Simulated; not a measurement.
Reactions of `CNB(C)O`.

Calculated with an electronic-structure code (gas phase, PBE0-D4/def2-TZVP geometries, no zero-point term in ΔE). CCSD(T)/CBS adds triple-zeta CCSD(T) − MP2 to the extrapolated MP2 energy (def2 sets, frozen cores). This one scheme is used for every species. Triplets are unrestricted, without spin–orbit coupling. For Ga, Se outer-core shells are correlated without core-valence functions, which leaves a few kJ/mol of doubt a bond. Scalar relativity is left out up to krypton. Each species was taken in one conformer, which may not be the lowest.

Task: Order these by ΔE at CCSD(T)/CBS, lowest first. (Estimate.)
A. `CNB(C)O` + `O=[CH][GaH2]` → `CB(O)C=O` + `C[NH][GaH2]`
B. `CNB(C)O` → `CBNCO`
C. `CNB(C)O` + CH₃OH → `COB(C)O` + CH₃NH₂
D. `CNB(C)O` + NH₃ → `CNB(N)O` + CH₄
E. `CNB(C)O` + NH₃ → `CB(N)O` + CH₃NH₂
F. `CNB(C)O` + H₂Se → `CB(O)[SeH]` + CH₃NH₂
G. `CNB(C)O` → `[CH2]` (triplet) + `CB(N)O`
H. `CNB(C)O` + `OC[SiH2]F` → `C[SiH](F)CO` + `CNBO`

Result: D (-78.4 kJ/mol), C (-26.3 kJ/mol), H (-14.6 kJ/mol), E (+3.2 kJ/mol), A (+15.4 kJ/mol), F (+44.1 kJ/mol), B (+164.2 kJ/mol), G (+394.5 kJ/mol).

Largest T1 diagnostic: 0.017, for `O=[CH][GaH2]`.

Wall times of runs on species here (3 to 13 atoms): PBE0-D4/def2-TZVP relaxation (18 runs), 0.85 to 71 s each; PBE0-D4/def2-TZVP vibrational analysis (14 runs), 1.7 s to 2.7 min each. They ran on 2 to 4 threads of various AMD EPYC, Arm Neoverse and Intel Xeon processors (where recorded). Some hosts were shared, and the program was a development build.
